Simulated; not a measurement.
Ag(CO)(OMe) (C₂H₃AgO₂). Total charge 0; singlet. Geometry B3LYP-D4/def2-SVP.

```xyz
8

Ag   -1.277    0.221   -0.086
C    -3.017    0.806    0.655
O    -3.989    1.149    1.124
O     0.410   -0.373   -0.896
C     1.673   -0.432   -0.319
H     2.064    0.558    0.005
H     2.406   -0.830   -1.053
H     1.730   -1.099    0.570
```

In the def2 sets Ag takes a core potential; there is no spin–orbit coupling.

Problem. Estimate the orbital energies around the gap (eV) with PBE-D4/def2-TZVPD, revPBE-D4/def2-TZVP, PBE0-D4/def2-SVP, PBE0-D4/def2-TZVP, ωB97X-V/def2-TZVP.

Solution. 
```tsv
orbital	PBE-D4/def2-TZVPD	revPBE-D4/def2-TZVP	PBE0-D4/def2-SVP	PBE0-D4/def2-TZVP	ωB97X-V/def2-TZVP
HOMO−9	-10.37	-10.25	-11.67	-11.73	-14.14
HOMO−8	-10.00	-9.90	-11.43	-11.48	-14.00
HOMO−7	-9.99	-9.88	-11.41	-11.47	-13.95
HOMO−6	-9.02	-8.92	-10.55	-10.56	-13.01
HOMO−5	-8.79	-8.68	-10.44	-10.47	-12.95
HOMO−4	-8.65	-8.55	-10.43	-10.46	-12.94
HOMO−3	-8.65	-8.55	-10.24	-10.26	-12.67
HOMO−2	-7.65	-7.53	-8.96	-9.02	-11.40
HOMO−1	-5.48	-5.34	-6.32	-6.49	-8.71
HOMO	-5.20	-5.06	-6.08	-6.25	-8.49
LUMO	-3.20	-3.06	-2.32	-2.33	-0.17
LUMO+1	-3.12	-2.98	-2.26	-2.28	-0.12
LUMO+2	-0.88	-0.72	0.21	0.07	1.78
LUMO+3	-0.06	0.13	0.85	0.81	2.43
LUMO+4	0.07	0.20	0.90	0.88	2.49
LUMO+5	0.07	0.58	1.52	1.15	2.72
```

Wall-clock times with 8 atoms in the input: PBE0-D4/def2-SVP single point, 1 s; revPBE-D4/def2-TZVP single point, 1.4 s; PBE-D4/def2-TZVPD single point, 2.2 s; PBE0-D4/def2-TZVP single point, 2.7 s; wB97X-V/def2-TZVP single point, 6 s. They ran on 4 threads of Arm Neoverse V2. This isn't a like-for-like benchmark. The hosts were shared with other jobs. The program was a development build.
